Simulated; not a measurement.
Coulomb parameter of the 5f shell of neutral fermium in the model configuration [Rn] 5f10 6d2 7s2, as a second difference U = [E(n + 0.25) + E(n - 0.25) - 2 E(n)] / (0.25)^2 with all orbitals relaxed. "Bare": the charge of the atom changes with n. "Screened": the 6d shell takes up the change at fixed total charge, which measures U(5f,5f) + U(6d,6d) - 2 U(5f,6d). All-electron calculation, scalar-relativistic Kohn-Sham, LDA (Slater exchange, Perdew-Wang correlation), spin-unpolarised, spherical densities, finite nucleus; Fermi nuclear charge, rms radius 5.89 fm (estimated from 0.836 A^(1/3) + 0.57 fm). Program: a radial shooting solver on a logarithmic mesh with Libxc functionals. Estimate both.

Answer. U(bare) = 11.713 eV, U(screened by 6d) = 3.620 eV, against the Slater integral F0(5f,5f) = 23.795 eV with frozen orbitals. The step up makes a negative ion, whose loosely bound charge lowers the bare value.

Run times: 5 timed runs behind this took 0.15 to 0.16 s of wall time each (median 0.15 s), on one thread (processor not recorded).
